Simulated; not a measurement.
Reactions of `N[SiH]([SiH3])CCl`.

Program: an electronic-structure code. Geometries: PBE0-D4/def2-TZVP. ΔE: electronic, gas phase. CCSD(T)/CBS adds triple-zeta CCSD(T) − MP2 to the extrapolated MP2 energy (def2 sets, frozen cores). This one scheme is used for every species. Functionals use def2-TZVPP. def2 core potentials past Kr. For Te outer-core shells are correlated without core-valence functions, which leaves a few kJ/mol of doubt a bond. Each species was taken in one conformer, which may not be the lowest.

```json
{"reaction": "`N[SiH]([SiH3])CCl` + `CS[SiH](N)Cl` → `CS[SiH](N)[SiH3]` + `N[SiH](Cl)CCl`", "PBE-D4 (kJ/mol)": "-10", "HF/CBS(def2) (kJ/mol)": "-7", "ωB97M-V (kJ/mol)": "-8", "CCSD/CBS(def2) (kJ/mol)": "-8", "CCSD(T)/CBS(def2) (kJ/mol)": "-8"}
{"reaction": "`N[SiH]([SiH3])CCl` + `CB1CN1` → `CB1CN1[SiH3]` + `N[SiH2]CCl`", "PBE-D4 (kJ/mol)": "-55", "HF/CBS(def2) (kJ/mol)": "-103", "ωB97M-V (kJ/mol)": "-78", "CCSD/CBS(def2) (kJ/mol)": "-80", "CCSD(T)/CBS(def2) (kJ/mol)": "-77"}
{"reaction": "`N[SiH]([SiH3])CCl` + `C[SiH2][Al]([F])[Cl]` → `N[SiH](Cl)CCl` + `C[SiH2][Al]([F])[SiH3]`", "PBE-D4 (kJ/mol)": "43", "HF/CBS(def2) (kJ/mol)": "51", "ωB97M-V (kJ/mol)": "47", "CCSD/CBS(def2) (kJ/mol)": "49", "CCSD(T)/CBS(def2) (kJ/mol)": "49"}
{"reaction": "`N[SiH]([SiH3])CCl` + SiH₄ → `N[SiH]([SiH3])[SiH3]` + `CCl`", "PBE-D4 (kJ/mol)": "-15", "HF/CBS(def2) (kJ/mol)": "0", "ωB97M-V (kJ/mol)": "2", "CCSD/CBS(def2) (kJ/mol)": "-2", "CCSD(T)/CBS(def2) (kJ/mol)": "-2"}
{"reaction": "`N[SiH]([SiH3])CCl` + `NC[SiH2]S` → `NC[SiH2]S[SiH3]` + `N[SiH2]CCl`", "PBE-D4 (kJ/mol)": "-59", "HF/CBS(def2) (kJ/mol)": "-70", "ωB97M-V (kJ/mol)": "-70", "CCSD/CBS(def2) (kJ/mol)": "-66", "CCSD(T)/CBS(def2) (kJ/mol)": "-67"}
{"reaction": "`N[SiH]([SiH3])CCl` + NH₃ → `N[SiH](N)[SiH3]` + `CCl`", "PBE-D4 (kJ/mol)": "-55", "HF/CBS(def2) (kJ/mol)": "-78", "ωB97M-V (kJ/mol)": "-60", "CCSD/CBS(def2) (kJ/mol)": "-62", "CCSD(T)/CBS(def2) (kJ/mol)": "-59"}
{"reaction": "`N[SiH]([SiH3])CCl` + `BN` → `BN[SiH3]` + `N[SiH2]CCl`", "PBE-D4 (kJ/mol)": "-19", "HF/CBS(def2) (kJ/mol)": "-65", "ωB97M-V (kJ/mol)": "-44", "CCSD/CBS(def2) (kJ/mol)": "-45", "CCSD(T)/CBS(def2) (kJ/mol)": "-42"}
{"reaction": "`N[SiH]([SiH3])CCl` + `C[Te][SiH](O)F` → `O[SiH]([SiH3])CCl` + `C[Te][SiH](N)F`", "PBE-D4 (kJ/mol)": "-2", "HF/CBS(def2) (kJ/mol)": "-3", "ωB97M-V (kJ/mol)": "-2", "CCSD/CBS(def2) (kJ/mol)": "-2", "CCSD(T)/CBS(def2) (kJ/mol)": "-2"}
```

Largest T1 diagnostic: 0.013, for `C[SiH2][Al]([F])[SiH3]`.

Wall-clock times of runs on species here (4 to 14 atoms): PBE-D4/def2-TZVPP single point (21 runs), 0.6 to 4.1 s each on 2 to 4 threads, plus one NVIDIA H100 GPU for 2 of the runs; B97M-V/def2-TZVPP single point (11 runs), 1.2 to 11 s each on 2 to 4 threads; PBE0-D4/def2-TZVP relaxation (21 runs), 2 s to 2.4 min each on 2 to 4 threads, plus one NVIDIA H100 GPU for 3 of the runs; CCSD(T)/def2-TZVPP single point (21 runs), 1 s to 4.9 min each on 2 to 4 threads, plus one NVIDIA H100 GPU for 3 of the runs. They ran on various AMD EPYC, Arm Neoverse and Intel Xeon processors (where recorded). Some hosts and some GPUs were shared, and the program was a development build.
